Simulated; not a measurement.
Reactions of `BrB1C=C1`.

Calculated with an electronic-structure code (gas phase, PBE0-D4/def2-TZVP geometries, no zero-point term in ΔE). CCSD(T)/CBS is the MP2 limit (def2-TZVPP, def2-QZVPP) plus CCSD(T) − MP2 in def2-TZVPP, frozen cores. This one scheme is used for every species, atoms too. Functionals use def2-TZVPP. No spin–orbit coupling; open shells (•) take unrestricted orbitals. Spin–orbit coupling would lower the free atoms: a little for B, C; clearly for Br. Bonds to Br are less sure, by a few kJ/mol each and by 10 to 20 or more in all where they break to atoms, as the def2 sets lack core-valence functions. Scalar relativity is left out up to krypton. Each species was taken in one conformer, which may not be the lowest.

| reaction | B2PLYP (kcal/mol) | ωB97M-V (kcal/mol) | CCSD(T)/def2-SVP (kcal/mol) | CCSD/CBS(def2) (kcal/mol) | CCSD(T)/CBS(def2) (kcal/mol) |
| --- | --- | --- | --- | --- | --- |
| `BrB1C=C1` → B• + Br• + 2 C• + 2 H• | 588.5 | 595.6 | 568.2 | 578.2 | 589.9 |
| `BrB1C=C1` + H–F → `FB1C=C1` + HBr | -9.9 | -9.8 | -13.4 | -7.8 | -7.1 |
| `BrB1C=C1` + CH₃OH → `OCB1C=C1` + HBr | 16.9 | 15.5 | 17.1 | 17.0 | 17.0 |
| `BrB1C=C1` + BH₃ → `BB1C=C1` + HBr | 12.1 | 11.7 | 13.0 | 12.7 | 12.6 |
| `BrB1C=C1` + CH₄ → `CB1C=C1` + HBr | 16.7 | 15.6 | 16.6 | 16.4 | 16.7 |
| `BrB1C=C1` + H₂ → `B1C=C1` + HBr | 10.3 | 10.1 | 10.4 | 10.2 | 11.4 |
| `BrB1C=C1` + HCl → `ClB1C=C1` + HBr | -1.5 | -1.6 | -3.3 | -0.5 | -0.5 |

Largest T1 diagnostic: 0.014, for B•.

Wall times of runs on species here (2 to 10 atoms): CCSD(T)/def2-SVP single point (14 runs), 0.1 to 11 s each; wB97M-V/def2-TZVPP single point (14 runs), 0.15 to 26 s each; CCSD(T)/def2-QZVPP single point (8 runs), 0.15 s to 4.5 min each; PBE0-D4/def2-TZVP vibrational analysis (14 runs), 0.15 s to 6.6 min each. They ran on 2 threads of various AMD EPYC, Arm Neoverse and Intel Xeon processors (where recorded). Some hosts were shared, and the program was a development build.
